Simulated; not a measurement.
`O=COC[SiH3]` + `[OH][AlH2]` → `[AlH2][O]C[SiH3]` + `O=CO`  (substitution at a C–O bond)

Isolated molecules relaxed with PBE0-D4/def2-TZVP; ΔE leaves out vibrations. CCSD(T)/CBS is the MP2 limit (def2-TZVPP, def2-QZVPP) plus CCSD(T) − MP2 in def2-TZVPP, frozen cores. This one scheme is used for every species. DFT in def2-TZVPP. B3LYP here is the variant with VWN-RPA as its local correlation; programs differ in this. Each species was taken in one conformer, which may not be the lowest.

| level | ΔE (kcal/mol) |
| --- | --- |
| B3LYP-D4 | 2.8 |
| CCSD(T)/def2-TZVPP | 3.8 |
| MP2/def2-QZVPP | 4.3 |
| SCS-MP2/def2-QZVPP | 3.9 |

(1) What does CCSD(T)/CBS give? (Best estimate.)

Largest T1 diagnostic among the species: 0.016.

Results:

(1) The program gave: +4.1 kcal/mol. The listed levels differ from it by -1.3, -0.3, 0.2, -0.2 kcal/mol.

In def2-TZVPP, CCSD(T) changes the Hartree–Fock value by +1.6 kcal/mol (the triples alone add +0.4 kcal/mol) and MP2 changes it by +2.0 kcal/mol.

CCSD(T)/CBS has its own doubt, a few kJ/mol and more with outer-core shells, so smaller differences from it don't rank the levels.

Wall-clock times of runs on species here (5 to 11 atoms): PBE0-D4/def2-TZVPP single point (4 runs), 0.7 to 4.9 s each on 2 to 4 threads; CCSD(T)/def2-QZVPP single point (2 runs), 30 s to 8 min each on 2 threads. They ran on various AMD EPYC and Arm Neoverse processors (where recorded). Some hosts were shared, so the times are rough. The program was a development build.
